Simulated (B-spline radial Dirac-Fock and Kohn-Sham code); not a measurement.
## Auger decay of the 1s hole in Cm⁺

System: curium as Cm⁺, configuration [Rn] 5f6 7s2 7p1 (not the ground configuration).

The computed values come from an atomic code on a B-spline grid: one-electron (LDA, Dirac) transition rates at Dirac-Fock energies. Kinetic energies are configuration averages from the vacuum level; the two-hole energies are estimated from single-hole states. The rates lack the Breit term, which in heavy atoms raises K-L1L1 and K-L1L2.

| transition | kinetic energy (eV) | width (meV) | share (%) |
| --- | --- | --- | --- |
| K-L1L1 | 78800.6 | 233 | 10.5 |
| K-L1L2 | 79683.2 | 382 | 17.2 |
| K-L2L2 | 80453.2 | 22.4 | 1.0 |
| K-L1L3 | 84411.8 | 182 | 8.2 |
| K-L2L3 | 85222.8 | 393 | 17.7 |
| K-L3L3 | 89942.2 | 118 | 5.3 |
| K-L1M1 | 97196.4 | 96.2 | 4.3 |
| K-L1M2 | 97574.6 | 90.2 | 4.1 |
| K-L2M1 | 98062.5 | 63.4 | 2.9 |
| K-L1M3 | 98696.3 | 46.0 | 2.1 |
| K-L2M3 | 99568.0 | 83.7 | 3.8 |
| K-L1N1 | 101921.5 | 25.9 | 1.2 |
| K-L1N2 | 102100.3 | 24.3 | 1.1 |
| K-L3M1 | 102752.1 | 28.9 | 1.3 |
| K-L3M2 | 103136.1 | 70.5 | 3.2 |
| K-L3M3 | 104261.6 | 50.4 | 2.3 |

The listed channels hold 86 % of the non-radiative rate. Summed by principal shells, of 2.22 eV in all: KLL 59.9 %, KLM 26.1 %, KLN 6.9 %, KMM 2.7 %, KLO 1.8 %, KMN 1.4 %.
